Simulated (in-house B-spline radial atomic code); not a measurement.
Inner levels of astatine as electrons are removed. A shift is the extra binding of the orbital against the neutral atom ([Xe] 4f14 5d10 6s2 6p5). Computed with a radial B-spline atomic code at the basis-set limit: non-relativistic Hartree-Fock, average of the configuration, point nuclei.

This level leaves out relativity, spin-orbit splitting included, which matters for heavy ions.

```
  ion      configuration  shift of 3p (eV)  shift of 3d (eV)  shift of 2s (eV)  radius of 3p (bohr)  radius of 3d (bohr)  radius of 2s (bohr)  Σ<r²> (bohr²)  change of density at nucleus (bohr⁻³)
At54+  [Ar] 3d10 4s2 4p1            2811.3           2848.15           2970.47              0.17344              0.15064             0.074526         1.0042                                1216.34
At55+      [Ar] 3d10 4s2           2894.32           2933.96              3064              0.17325              0.15044             0.074509        0.86463                                1304.55
At56+      [Ar] 3d10 4s1           2976.84           3018.94           3154.54              0.17307              0.15026             0.074505        0.72382                                -445.95
At57+          [Ar] 3d10           3059.91           3104.52           3245.79               0.1729              0.15007             0.074499        0.58519                               -2232.72
At58+           [Ar] 3d9           3196.78           3257.04           3428.81              0.17206              0.14912             0.074442         0.5532                               -2063.02
At59+           [Ar] 3d8           3334.83           3411.05           3613.72              0.17122              0.14817             0.074384        0.52202                               -1890.51
```

Timing: 7 timed runs behind this needed 0.03 to 0.1 s of wall time each (median 0.06 s), on one thread (processor not recorded).
